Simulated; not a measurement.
All-electron atom: Rg in [Rn] 5f12 6d10 7s2 7p1 (a chosen configuration; the ground configuration is not known).

Calculated with a radial shooting solver on a logarithmic mesh with Libxc functionals: scalar-relativistic Kohn-Sham, r2SCAN, spin-unpolarised, spherical densities, finite nucleus; meta-GGA in the generalised Kohn-Sham scheme; Fermi nuclear charge, rms radius 6.05 fm (estimated from 0.836 A^(1/3) + 0.57 fm).

Energy parts (hartree):
part                        energy
total                  -45782.0818
kinetic                 60117.4062
electron-nucleus      -121518.8921
Hartree                 16288.2718
exchange-correlation     -668.8676

Orbitals (lengths in bohr, moments of r in powers of bohr; r(90%) holds 90 % of the orbital's charge):
| orbital | occ. | eigenvalue (hartree) | r(90%) |
|---|---|---|---|
| 1s | 2 | -6897.502 | 0.0190 |
| 2s | 2 | -1399.967 | 0.0663 |
| 2p | 6 | -1058.905 | 0.0692 |
| 3s | 2 | -375.4414 | 0.161 |
| 3p | 6 | -284.1344 | 0.178 |
| 3d | 10 | -227.4409 | 0.169 |
| 4s | 2 | -107.4429 | 0.333 |
| 4p | 6 | -77.83024 | 0.376 |
| 4d | 10 | -56.15819 | 0.396 |
| 4f | 14 | -35.92070 | 0.389 |
| 5s | 2 | -28.06190 | 0.649 |
| 5p | 6 | -18.27695 | 0.752 |
| 5d | 10 | -10.36755 | 0.861 |
| 6s | 2 | -5.23077 | 1.32 |
| 5f | 12 | -3.05924 | 1.07 |
| 6p | 6 | -2.52948 | 1.66 |
| 6d | 10 | -0.49238 | 2.49 |
| 7s | 2 | -0.45143 | 3.44 |
| 7p | 1 | -0.07379 | 6.50 |

The highest occupied level is 7p at -2.008 eV. The electron density at the nucleus is 3.695e+07 e/bohr^3 (large components only). The density falls to 0.001 e/bohr^3 at r = 4.61 bohr.

Timing: the calculation behind this took 0.21 s (wall time) on one thread (processor not recorded).
